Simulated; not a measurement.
Values are calculated unless marked as measured or tabulated.
All-electron atom: Db VII in [Rn] 5f13.

Level of theory: non-relativistic Kohn-Sham, TPSS, spin-polarised, spherical densities, point nucleus; open shells are filled with parallel spins first (spin-orbit coupling, left out, can overturn this in heavy ions); meta-GGA in the generalised Kohn-Sham scheme; relativity is left out, which matters for an element this heavy (a radial shooting solver on a logarithmic mesh with Libxc functionals).

Energy parts (eV):
total: -955706.20
kinetic: 955542.85
electron-nucleus: -2260113.86
Hartree: 363500.61
exchange-correlation: -14635.81

Orbitals (lengths in bohr, moments of r in powers of bohr):
orbital  occ.  eigenvalue (eV)      <r>
1s down     1        -132323.4  0.01439
1s up       1        -132323.4  0.01439
2s up       1        -23631.24  0.05991
2s down     1        -23631.22  0.05991
2p up       3        -22962.24  0.05045
2p down     3        -22962.23  0.05045
3s up       1        -6274.504   0.1476
3s down     1        -6274.229   0.1476
3p up       3        -5938.360   0.1396
3p down     3        -5938.109   0.1396
3d up       5        -5312.351   0.1203
3d down     5        -5312.164   0.1203
4s up       1        -1751.393   0.3076
4s down     1        -1751.323   0.3076
4p up       3        -1588.754   0.3051
4p down     3        -1588.669   0.3051
4d up       5        -1284.386   0.2973
4d down     5        -1284.264   0.2973
4f up       7        -857.6698   0.2769
4f down     7        -857.4521   0.2769
5s up       1        -453.8123   0.6129
5s down     1        -453.0552   0.6128
5p up       3        -385.3456   0.6311
5p down     3        -384.5693   0.6310
5d up       5        -262.4917   0.6769
5d down     5        -261.6864   0.6769
6s up       1        -121.5562    1.309
6s down     1        -121.1976    1.311
5f up       7        -111.0294   0.8228
5f down     6        -110.2538   0.8240
6p up       3        -100.0689    1.417
6p down     3         -99.7819    1.419
6d up       0         -66.1276    1.726
6d down     0         -65.9652    1.729
7s up       0         -50.7412    2.622
7s down     0         -50.6630    2.625

The highest occupied level is 6p down at -99.782 eV. The density falls to 0.001 e/bohr^3 at r = 2.91 bohr. For comparison, the ionisation energy in NIST's Atomic Spectra Database is 99 eV (theoretical). In exact Kohn-Sham theory the highest level is minus the ionisation energy, but local and semilocal functionals leave it too shallow, through self-interaction and a potential that decays too fast; potentials with the right tail come closer. Spin moment in Bohr magnetons: 1. The spin density at the nucleus is 0.056 e/bohr^3 (1s 0.001, 2s -0.109, 3s -0.354, 4s -0.049, 5s -0.475, 6s 1.042). Virial ratio -V/T = 2.00017. The electron density at the nucleus is 8.394e+05 e/bohr^3. Summed over all electrons, <r^2> = 39.68 bohr^2, which gives a Langevin (diamagnetic) susceptibility term of -31.4 x 10^-6 cm^3/mol.

The calculation behind this needed 0.22 s of wall time on one thread (processor not recorded).
